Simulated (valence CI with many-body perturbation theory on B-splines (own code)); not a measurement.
# E1 line list for Es85+

Method: relativistic CI+MBPT: four valence electrons over a frozen Dirac-Fock core [Ne], radial functions for each j: 11 s, 11 p, 10 d, 8 f, 5 g, 2 h, with the one-electron correlation potential Σ1 (screened to all orders), the two-electron term Σ2, the three-electron term Σ3, Breit, model QED; selected single and double excitations, second order for the rest, scaled by the run's own slope (own B-spline code, finite nucleus).

The last digits are not significant, and no measured levels were compared; by estimate large intervals hold to a few tenths of a per cent, small ones and those within an open d or f shell to about a per cent. Among the levels kept, up to 610 cm⁻¹ of a level comes from second order outside the variational space, and about a tenth of that is noise between levels of different J, which matters for small intervals.

Lines 201 to 250 of 539 in falling wavelength, among levels below 421.31 Ry, chosen from the strongest by gf and those to the six lowest levels. Wavelengths and rates use the calculated energies. Electric multipoles are in the length gauge with retardation, E1 and E2 with the static RPA response of the core. Weak lines are less certain than strong ones. Lines between different terms over intervals too small for the method are left out, as are lines whose strength nearly cancels. The highest levels of a list are the least certain.

Levels are named by their leading jj configuration (3d3/2^4 stands for four electrons in 3d with j = 3/2), which in mixed levels can hold well under half, so a name can repeat and another be missing. Letters in brackets count levels of one name in rising energy.

| λ vac (Å) | Upper | Lower | A (s⁻¹) | S (a.u.) |
| --- | --- | --- | --- | --- |
| 9.880 | (3s^2 3p3/2^2) J=2 | (3s 3p1/2^2 3p3/2) J=2 | 1.13e+10 | 2.69e-05 |
| 7.206 | (3s 3p3/2 3d3/2^2) J=3 [a] | (3s^2 3d3/2^2) J=2 | 2.03e+12 | 2.63e-03 |
| 7.163 | (3s 3p3/2^2 3d5/2) J=4 [a] | (3s^2 3p3/2 3d5/2) J=3 | 5.20e+12 | 8.49e-03 |
| 7.093 | (3s 3p3/2^2 3d5/2) J=0 | (3s^2 3p3/2 3d5/2) J=1 | 1.13e+13 | 1.99e-03 |
| 7.082 | (3s 3p3/2^2 3d3/2) J=3 [a] | (3s^2 3p3/2 3d3/2) J=2 | 7.09e+12 | 8.70e-03 |
| 7.069 | (3s 3p1/2 3p3/2 3d3/2) J=2 [a] | (3s^2 3p1/2 3d3/2) J=2 | 6.11e+11 | 5.33e-04 |
| 7.054 | (3s 3p1/2 3p3/2^2) J=2 [a] | (3s^2 3p1/2 3p3/2) J=2 | 1.30e+11 | 1.12e-04 |
| 7.041 | (3s 3p1/2 3p3/2 3d5/2) J=2 [a] | (3s^2 3p1/2 3d5/2) J=2 | 3.81e+12 | 3.28e-03 |
| 7.037 | (3s 3p1/2 3p3/2 3d3/2) J=2 [a] | (3s 3p1/2^2 3p3/2) J=1 | 7.30e+11 | 6.28e-04 |
| 7.035 | (3p1/2 3p3/2^2 3d3/2) J=2 [b] | (3s 3p1/2 3p3/2 3d3/2) J=1 [d] | 6.63e+12 | 5.69e-03 |
| 7.030 | (3s 3p1/2 3p3/2 3d3/2) J=1 [a] | (3s^2 3p1/2 3d3/2) J=2 | 3.72e+11 | 1.91e-04 |
| 7.027 | (3s 3p3/2^2 3d3/2) J=2 [b] | (3s^2 3p3/2 3d3/2) J=1 | 6.17e+12 | 5.29e-03 |
| 7.009 | (3s 3p3/2^2 3d5/2) J=5 | (3s^2 3p3/2 3d5/2) J=4 | 1.03e+13 | 1.92e-02 |
| 7.009 | (3s 3p1/2 3p3/2 3d3/2) J=0 | (3s 3p1/2^2 3p3/2) J=1 | 2.88e+11 | 4.89e-05 |
| 7.006 | (3s 3p1/2 3p3/2^2) J=2 [a] | (3s^2 3p1/2 3p3/2) J=1 | 7.25e+12 | 6.15e-03 |
| 6.997 | (3s 3p1/2 3p3/2 3d3/2) J=2 [c] | (3s^2 3p1/2 3d3/2) J=1 | 3.02e+12 | 2.55e-03 |
| 6.996 | (3p1/2 3p3/2^2 3d3/2) J=1 [a] | (3s 3p1/2 3p3/2 3d3/2) J=1 [c] | 6.30e+12 | 3.19e-03 |
| 6.996 | (3s 3p1/2 3p3/2 3d3/2) J=3 [a] | (3s^2 3p1/2 3d3/2) J=2 | 4.13e+11 | 4.88e-04 |
| 6.989 | (3s 3p3/2^2 3d5/2) J=4 [a] | (3s^2 3p3/2 3d5/2) J=4 | 7.17e+12 | 1.09e-02 |
| 6.976 | (3p1/2 3p3/2^2 3d3/2) J=1 [a] | (3s 3p1/2 3p3/2 3d3/2) J=1 [b] | 8.54e+12 | 4.29e-03 |
| 6.974 | (3s 3p3/2 3d3/2^2) J=3 [a] | (3s 3p1/2 3p3/2 3d3/2) J=2 [d] | 1.55e+13 | 1.81e-02 |
| 6.974 | (3s 3p3/2^2 3d3/2) J=4 | (3s^2 3p3/2 3d3/2) J=3 | 1.80e+13 | 2.71e-02 |
| 6.968 | (3p1/2 3p3/2^2 3d3/2) J=0 | (3s 3p1/2 3p3/2 3d3/2) J=1 [c] | 2.96e+13 | 4.94e-03 |
| 6.965 | (3p1/2 3p3/2^2 3d3/2) J=3 | (3s 3p1/2 3p3/2 3d3/2) J=2 [c] | 2.30e+12 | 2.68e-03 |
| 6.953 | (3s 3p3/2^2 3d5/2) J=2 [a] | (3s^2 3p3/2 3d5/2) J=1 | 2.44e+12 | 2.03e-03 |
| 6.944 | (3s 3p1/2 3p3/2 3d5/2) J=3 [b] | (3s^2 3p1/2 3d5/2) J=3 | 3.71e+12 | 4.29e-03 |
| 6.940 | (3s 3p1/2 3p3/2^2) J=3 | (3s^2 3p1/2 3p3/2) J=2 | 5.06e+12 | 5.84e-03 |
| 6.939 | (3s 3p3/2^2 3d3/2) J=1 [a] | (3s 3p1/2 3p3/2^2) J=1 [b] | 1.45e+13 | 7.16e-03 |
| 6.937 | (3p1/2 3p3/2^2 3d3/2) J=3 | (3s 3p1/2 3p3/2 3d3/2) J=3 [c] | 2.68e+12 | 3.09e-03 |
| 6.931 | (3p1/2 3p3/2^2 3d3/2) J=4 | (3s 3p1/2 3p3/2 3d3/2) J=3 [c] | 8.90e+12 | 1.32e-02 |
| 6.921 | (3p1/2 3p3/2^2 3d3/2) J=2 [a] | (3s 3p1/2 3p3/2 3d3/2) J=2 [b] | 9.62e+12 | 7.87e-03 |
| 6.919 | (3s 3p1/2 3p3/2 3d5/2) J=4 [b] | (3s^2 3p1/2 3d5/2) J=3 | 2.36e+12 | 3.48e-03 |
| 6.912 | (3s 3p1/2 3p3/2 3d3/2) J=2 [a] | (3s 3p1/2^2 3p3/2) J=2 | 4.85e+10 | 3.95e-05 |
| 6.901 | (3p1/2 3p3/2^2 3d3/2) J=1 [b] | (3s^2 3d3/2^2) J=0 [a] | 1.40e+13 | 6.82e-03 |
| 6.898 | (3s 3p1/2 3p3/2 3d5/2) J=2 [b] | (3s^2 3p1/2 3d5/2) J=3 | 4.76e+12 | 3.86e-03 |
| 6.898 | (3p1/2^2 3p3/2^2) J=2 | (3s^2 3p1/2 3d3/2) J=2 | 6.73e+11 | 5.45e-04 |
| 6.895 | (3s 3p3/2^2 3d3/2) J=1 [c] | (3s^2 3p3/2 3d3/2) J=2 | 1.51e+13 | 7.35e-03 |
| 6.890 | (3p1/2 3p3/2^2 3d3/2) J=1 [a] | (3s 3p1/2 3p3/2 3d3/2) J=2 [b] | 6.75e+12 | 3.27e-03 |
| 6.889 | (3p1/2 3p3/2^2 3d3/2) J=4 | (3s 3p1/2 3p3/2 3d3/2) J=3 [b] | 2.55e+13 | 3.71e-02 |
| 6.888 | (3p1/2 3p3/2^2 3d3/2) J=2 [b] | (3s 3p1/2 3p3/2 3d3/2) J=2 [c] | 2.87e+12 | 2.32e-03 |
| 6.888 | (3s 3p3/2^2 3d5/2) J=2 [a] | (3s^2 3p3/2 3d5/2) J=3 | 7.78e+12 | 6.28e-03 |
| 6.886 | (3s 3p3/2^2 3d5/2) J=3 [b] | (3s^2 3p3/2 3d5/2) J=3 | 1.81e+12 | 2.04e-03 |
| 6.884 | (3s 3p3/2^2 3d3/2) J=2 [a] | (3s 3p1/2 3p3/2^2) J=2 [b] | 1.49e+13 | 1.20e-02 |
| 6.884 | (3s 3p3/2^2 3d3/2) J=1 [c] | (3s^2 3p3/2 3d3/2) J=1 | 3.75e+12 | 1.81e-03 |
| 6.884 | (3p1/2^2 3p3/2 3d5/2) J=4 | (3s 3p1/2^2 3d5/2) J=3 | 5.97e+12 | 8.65e-03 |
| 6.884 | (3s 3p3/2^2 3d3/2) J=1 [c] | (3s^2 3p3/2 3d3/2) J=0 | 7.81e+12 | 3.77e-03 |
| 6.882 | (3s 3p3/2^2 3d5/2) J=1 [a] | (3s^2 3p3/2 3d5/2) J=2 | 2.17e+13 | 1.05e-02 |
| 6.880 | (3s 3p3/2 3d3/2^2) J=3 [b] | (3s 3p1/2 3p3/2 3d3/2) J=2 [d] | 2.17e+13 | 2.44e-02 |
| 6.879 | (3s 3p3/2 3d3/2^2) J=1 [b] | (3s^2 3d3/2^2) J=2 | 1.18e+13 | 5.70e-03 |
| 6.877 | (3s 3p3/2^2 3d3/2) J=1 [b] | (3s 3p1/2 3p3/2^2) J=1 [b] | 8.08e+12 | 3.89e-03 |

Timing: the calculation behind this took 1.8 min on one thread of Arm Neoverse V1. The host was shared with other jobs, which can slow a run.
